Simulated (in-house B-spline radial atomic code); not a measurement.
Ionisation energies along the 12-electron series, configuration [Ne] 3s2, as differences of self-consistent energies. NIST's values go from ground level to ground level; the uncertainty of those that are theory runs from under 0.1 % in few-electron ions to several per cent in heavy many-electron ones. Computed with an all-electron radial atomic-structure program (B-spline basis): non-relativistic Hartree-Fock, average of the configuration, point nuclei.

This level leaves out relativity, spin-orbit splitting included, which matters for heavy ions.

| ion | configuration after | ionisation energy (eV) | IE/(q+1)² (eV) | -ε less Coulomb ΔSCF (eV) | tabulated value (eV) | computed minus tabulated (eV) |
| --- | --- | --- | --- | --- | --- | --- |
| Po72+ | [Ne] 3s1 | 8622.5 | 1.618 | 0.1826 | 9550 | -928 |
| At73+ | [Ne] 3s1 | 8852.6 | 1.6166 | 0.18265 | 9830 | -977 |
| Rn74+ | [Ne] 3s1 | 9085.8 | 1.6152 | 0.1827 | 10120 | -1034 |
| Fr75+ | [Ne] 3s1 | ? | ? | ? | ? | ? |
| Ra76+ | [Ne] 3s1 | 9561.1 | 1.6126 | 0.18279 | 10720 | -1159 |
| Ac77+ | [Ne] 3s1 | ? | ? | ? | ? | ? |
| Th78+ | [Ne] 3s1 | 10048.6 | 1.6101 | 0.18288 | 11340 | -1291 |

(1) Fill in the row of Fr75+.

(2) Fill in the row of Ac77+.

## Answers

(1) ionisation energy (eV): 9321.9; IE/(q+1)² (eV): 1.6139; -ε less Coulomb ΔSCF (eV): 0.18274; tabulated value (eV): 10420; computed minus tabulated (eV): -1098.

(2) ionisation energy (eV): 9803.4; IE/(q+1)² (eV): 1.6113; -ε less Coulomb ΔSCF (eV): 0.18283; tabulated value (eV): 11030; computed minus tabulated (eV): -1227.

Time and hardware: 14 timed runs behind this took 0.02 to 0.04 s of wall time each (median 0.04 s), on one thread (processor not recorded).
